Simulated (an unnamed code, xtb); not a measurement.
One start, two levels: Si(Me)3(OH) (intended: SMILES C[Si](C)(C)O), torsions set: C1-Si2-C3-H9 = 180 deg, C1-Si2-C4-H12 = -60 deg.

```xyz
15

C     -1.5710    -0.8022    -0.4143
Si    -0.0041     0.0229     0.2994
C      1.5103    -1.1082     0.1330
C      0.2740     1.6958    -0.5748
O     -0.1491     0.2309     1.9216
H     -1.4672    -1.0100    -1.4736
H     -2.4487    -0.1724    -0.2918
H     -1.7744    -1.7450     0.0851
H      2.3985    -0.6349     0.5400
H      1.7105    -1.3520    -0.9058
H      1.3609    -2.0400     0.6689
H      0.4058     1.5703    -1.6445
H     -0.5657     2.3695    -0.4303
H      1.1616     2.1934    -0.1931
H     -0.8412     0.7819     2.2799
```
Charge 0, spin multiplicity 1.

With GFN2-xTB in xtb the first stationary point (minimum) lies 0.02 kcal/mol below the start; the intended bonds are there; point group Cs.

Q: What does PBE0/def2-TZVP, restricted (unnamed code) give from the same start?

A: The same connectivity: the first stationary point (minimum) lies 1.26 kcal/mol below the start; the intended bonds are there; point group Cs.
Bonds (Å): C1–Si2 1.872, C1–H6 1.094, C1–H7 1.094, C1–H8 1.093, Si2–C3 1.863, Si2–C4 1.872, Si2–O5 1.660, C3–H9 1.093, C3–H10 1.093, C3–H11 1.093, C4–H12 1.094, C4–H13 1.094, C4–H14 1.093, O5–H15 0.957; angles (°): Si2–C1–H6 111.1, Si2–C1–H7 111.5, Si2–C1–H8 111.0, H6–C1–H7 107.4, H6–C1–H8 107.9, H7–C1–H8 107.8, C1–Si2–C3 111.0, C1–Si2–C4 109.4, C1–Si2–O5 110.3, C3–Si2–C4 111.1, C3–Si2–O5 104.7, C4–Si2–O5 110.3, Si2–C3–H9 110.8, Si2–C3–H10 111.3 (the first ones only).  Bonds are judged by distance (1.2 times the sum of covalent radii, 1.32 for bridging hydrogen, 1.5 where pieces are held stiffly; atoms across a flat four-ring of two O, N, S or halogen bridges, and doubly bridged s-block atoms, are not joined).
